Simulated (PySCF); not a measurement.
Isomers of C6H13ClOSi.

All values: PBE0/pcSseg-1 (PySCF) at GFN2-xTB geometries, gas phase, one conformer each.

(1) Rank by the lowest IAO charge on any atom, highest value first.
A. `[CH3:1][CH2:2][C@@H:3]1[CH2:4][C@:5]1([Cl:6])[CH2:7][O:8][SiH3:9]` with C1–C2–C3–C4 -89°, C4–C5–C7–O8 -139°, C5–C7–O8–Si9 -175°
B. `[CH3:1][C@@H:2]1[CH2:3][C@H:4]([Cl:5])[CH2:6][O:7][CH2:8][SiH2:9]1` with C1–C2–C3–C4 162°, C2–C3–C4–Cl5 -173°, C3–C4–C6–O7 -82°, C4–C6–O7–C8 105°
C. `[CH3:1][C@@H:2]1[CH2:3][CH2:4][O:5][CH2:6][Si@@H:7]([Cl:8])[CH2:9]1` with C1–C2–C3–C4 173°, C2–C3–C4–O5 81°, C3–C4–O5–C6 -105°, C4–O5–C6–Si7 63°

(2) Rank by the highest IAO charge on any atom, highest value first.
A. `[CH3:1][C@@H:2]1[CH2:3][C@H:4]([Cl:5])[CH2:6][O:7][CH2:8][SiH2:9]1` with C1–C2–C3–C4 162°, C2–C3–C4–Cl5 -173°, C3–C4–C6–O7 -82°, C4–C6–O7–C8 105°
B. `[CH2:1]=[CH:2][SiH2:3][C@@:4]([CH3:5])([Cl:6])[CH2:7][O:8][CH3:9]` with C1–C2–Si3–C4 -128°, C2–Si3–C4–C5 172°, Si3–C4–C7–O8 40°, C4–C7–O8–C9 -168°
C. `[CH3:1][C@@H:2]1[CH2:3][CH2:4][O:5][SiH2:6][C@@H:7]([Cl:8])[CH2:9]1` with C1–C2–C3–C4 162°, C2–C3–C4–O5 82°, C3–C4–O5–Si6 -72°, C4–O5–Si6–C7 23°
D. `[CH3:1][CH2:2][C@@H:3]1[C@H:4]([CH3:5])[CH2:6][O:7][Si@H:8]1[Cl:9]` with C1–C2–C3–C4 -173°, C2–C3–C4–C5 -45°, C3–C4–C6–O7 39°, C4–C6–O7–Si8 -21°, C6–O7–Si8–Cl9 -122°
E. `[CH2:1]=[CH:2][CH2:3][Si@@H:4]([Cl:5])[C@H:6]([CH3:7])[O:8][CH3:9]` with C1–C2–C3–Si4 104°, C2–C3–Si4–Cl5 59°, C3–Si4–C6–C7 179°, Si4–C6–O8–C9 -167°
F. `[CH3:1][C@@H:2]1[CH2:3][CH2:4][O:5][CH2:6][Si@@H:7]([Cl:8])[CH2:9]1` with C1–C2–C3–C4 173°, C2–C3–C4–O5 81°, C3–C4–O5–C6 -105°, C4–O5–C6–Si7 63°

(3) Rank by HOMO–LUMO gap, lowest first.
A. `[CH3:1][CH2:2][C@@H:3]1[C@H:4]([CH3:5])[CH2:6][O:7][Si@H:8]1[Cl:9]` with C1–C2–C3–C4 -173°, C2–C3–C4–C5 -45°, C3–C4–C6–O7 39°, C4–C6–O7–Si8 -21°, C6–O7–Si8–Cl9 -122°
B. `[CH3:1][CH2:2][C@@H:3]1[CH2:4][C@:5]1([Cl:6])[CH2:7][O:8][SiH3:9]` with C1–C2–C3–C4 -89°, C4–C5–C7–O8 -139°, C5–C7–O8–Si9 -175°
C. `[CH3:1][C@@H:2]1[CH2:3][C@H:4]([Cl:5])[CH2:6][O:7][CH2:8][SiH2:9]1` with C1–C2–C3–C4 162°, C2–C3–C4–Cl5 -173°, C3–C4–C6–O7 -82°, C4–C6–O7–C8 105°
D. `[CH3:1][C@@H:2]1[CH2:3][CH2:4][O:5][SiH2:6][C@@H:7]([Cl:8])[CH2:9]1` with C1–C2–C3–C4 162°, C2–C3–C4–O5 82°, C3–C4–O5–Si6 -72°, C4–O5–Si6–C7 23°
E. `[CH3:1][CH:2]([CH3:3])[C@H:4]([CH:5]=[O:6])[CH2:7][SiH2:8][Cl:9]` with C1–C2–C4–C5 -170°, C2–C4–C5–O6 -147°, C2–C4–C7–Si8 176°, C4–C7–Si8–Cl9 34°
F. `[CH2:1]=[CH:2][SiH2:3][C@@:4]([CH3:5])([Cl:6])[CH2:7][O:8][CH3:9]` with C1–C2–Si3–C4 -128°, C2–Si3–C4–C5 172°, Si3–C4–C7–O8 40°, C4–C7–O8–C9 -168°

Results:

(1) B (-0.410 e), C (-0.546 e), A (-0.640 e).

(2) D (+1.103 e), C (+1.012 e), E (+0.952 e), F (+0.899 e), B (+0.760 e), A (+0.710 e).

(3) E (6.67 eV), F (7.28 eV), C (7.66 eV), B (7.92 eV), D (8.32 eV), A (8.62 eV).

All values together:

```json
{"SMILES": "CC[C@@H]1C[C@]1(Cl)CO[SiH3]", "μ (D)": "2.35", "HOMO (eV)": "-7.60", "LUMO (eV)": "0.33", "lowest IAO charge (e)": "-0.640 (O)", "highest IAO charge (e)": "+0.876 (Si)", "lowest Hirshfeld charge (e)": "-0.216 (O)", "highest Hirshfeld charge (e)": "+0.384 (Si)"}
{"SMILES": "C=CC[Si@@H](Cl)[C@H](C)OC", "μ (D)": "2.29", "HOMO (eV)": "-7.11", "LUMO (eV)": "0.23", "lowest IAO charge (e)": "-0.545 (C)", "highest IAO charge (e)": "+0.952 (Si)", "lowest Hirshfeld charge (e)": "-0.158 (C)", "highest Hirshfeld charge (e)": "+0.366 (Si)"}
{"SMILES": "C[C@@H]1C[C@H](Cl)COC[SiH2]1", "μ (D)": "2.18", "HOMO (eV)": "-7.20", "LUMO (eV)": "0.46", "lowest IAO charge (e)": "-0.410 (C)", "highest IAO charge (e)": "+0.710 (Si)", "lowest Hirshfeld charge (e)": "-0.142 (O)", "highest Hirshfeld charge (e)": "+0.330 (Si)"}
{"SMILES": "C[C@@H]1CCO[SiH2][C@@H](Cl)C1", "μ (D)": "1.78", "HOMO (eV)": "-7.75", "LUMO (eV)": "0.57", "lowest IAO charge (e)": "-0.648 (O)", "highest IAO charge (e)": "+1.012 (Si)", "lowest Hirshfeld charge (e)": "-0.228 (O)", "highest Hirshfeld charge (e)": "+0.387 (Si)"}
{"SMILES": "C[C@@H]1CCOC[Si@@H](Cl)C1", "μ (D)": "1.00", "HOMO (eV)": "-6.97", "LUMO (eV)": "0.77", "lowest IAO charge (e)": "-0.546 (C)", "highest IAO charge (e)": "+0.899 (Si)", "lowest Hirshfeld charge (e)": "-0.160 (C)", "highest Hirshfeld charge (e)": "+0.364 (Si)"}
{"SMILES": "CC(C)[C@H](C=O)C[SiH2]Cl", "μ (D)": "3.95", "HOMO (eV)": "-7.70", "LUMO (eV)": "-1.04", "lowest IAO charge (e)": "-0.547 (C)", "highest IAO charge (e)": "+0.808 (Si)", "lowest Hirshfeld charge (e)": "-0.177 (O)", "highest Hirshfeld charge (e)": "+0.325 (Si)"}
{"SMILES": "C=C[SiH2][C@@](C)(Cl)COC", "μ (D)": "2.69", "HOMO (eV)": "-7.58", "LUMO (eV)": "-0.30", "lowest IAO charge (e)": "-0.417 (C)", "highest IAO charge (e)": "+0.760 (Si)", "lowest Hirshfeld charge (e)": "-0.134 (C)", "highest Hirshfeld charge (e)": "+0.306 (Si)"}
{"SMILES": "CC[C@@H]1[C@H](C)CO[Si@H]1Cl", "μ (D)": "2.88", "HOMO (eV)": "-7.90", "LUMO (eV)": "0.72", "lowest IAO charge (e)": "-0.653 (O)", "highest IAO charge (e)": "+1.103 (Si)", "lowest Hirshfeld charge (e)": "-0.240 (O)", "highest Hirshfeld charge (e)": "+0.399 (Si)"}
```

Conformers: `[CH3:1][CH2:2][C@@H:3]1[CH2:4][C@:5]1([Cl:6])[CH2:7][O:8][SiH3:9]` with C1–C2–C3–C4 -89°, C4–C5–C7–O8 -139°, C5–C7–O8–Si9 -175°; `[CH2:1]=[CH:2][CH2:3][Si@@H:4]([Cl:5])[C@H:6]([CH3:7])[O:8][CH3:9]` with C1–C2–C3–Si4 104°, C2–C3–Si4–Cl5 59°, C3–Si4–C6–C7 179°, Si4–C6–O8–C9 -167°; `[CH3:1][C@@H:2]1[CH2:3][C@H:4]([Cl:5])[CH2:6][O:7][CH2:8][SiH2:9]1` with C1–C2–C3–C4 162°, C2–C3–C4–Cl5 -173°, C3–C4–C6–O7 -82°, C4–C6–O7–C8 105°; `[CH3:1][C@@H:2]1[CH2:3][CH2:4][O:5][SiH2:6][C@@H:7]([Cl:8])[CH2:9]1` with C1–C2–C3–C4 162°, C2–C3–C4–O5 82°, C3–C4–O5–Si6 -72°, C4–O5–Si6–C7 23°; `[CH3:1][C@@H:2]1[CH2:3][CH2:4][O:5][CH2:6][Si@@H:7]([Cl:8])[CH2:9]1` with C1–C2–C3–C4 173°, C2–C3–C4–O5 81°, C3–C4–O5–C6 -105°, C4–O5–C6–Si7 63°; `[CH3:1][CH:2]([CH3:3])[C@H:4]([CH:5]=[O:6])[CH2:7][SiH2:8][Cl:9]` with C1–C2–C4–C5 -170°, C2–C4–C5–O6 -147°, C2–C4–C7–Si8 176°, C4–C7–Si8–Cl9 34°; `[CH2:1]=[CH:2][SiH2:3][C@@:4]([CH3:5])([Cl:6])[CH2:7][O:8][CH3:9]` with C1–C2–Si3–C4 -128°, C2–Si3–C4–C5 172°, Si3–C4–C7–O8 40°, C4–C7–O8–C9 -168°; `[CH3:1][CH2:2][C@@H:3]1[C@H:4]([CH3:5])[CH2:6][O:7][Si@H:8]1[Cl:9]` with C1–C2–C3–C4 -173°, C2–C3–C4–C5 -45°, C3–C4–C6–O7 39°, C4–C6–O7–Si8 -21°, C6–O7–Si8–Cl9 -122°.

Cost: 8 timed runs behind this (PBE0/pcSseg-1 NMR shielding; inputs of 22 atoms) needed 52 s to 2 min of wall time each (median 99 s), on one thread of various Arm Neoverse processors. The hosts were shared, so the times are rough.
